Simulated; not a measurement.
Problem. Spin polarisation of the 2p2 shell in neutral carbon. Start: [He] 2s2 2p(up 1, down 1); electrons of 2p are moved from spin down to spin up, other shells keep equal spins. All-electron calculation, non-relativistic Kohn-Sham, r2SCAN, spin-polarised, spherical densities, point nucleus; meta-GGA in the generalised Kohn-Sham scheme. Program: a radial shooting solver on a logarithmic mesh with Libxc functionals. Estimate the energy gained and the exchange splitting at a moment of 2 Bohr magnetons.

Solution. At moment 2 the spin-polarisation energy is -1.722 eV and the 2p exchange splitting 3.412 eV, that is 1.706 eV per Bohr magneton; E = -I m^2/4 would give I = 1.722 eV.

Timing: two timed runs behind this needed 0.05 s of wall time each, on one thread (processor not recorded).
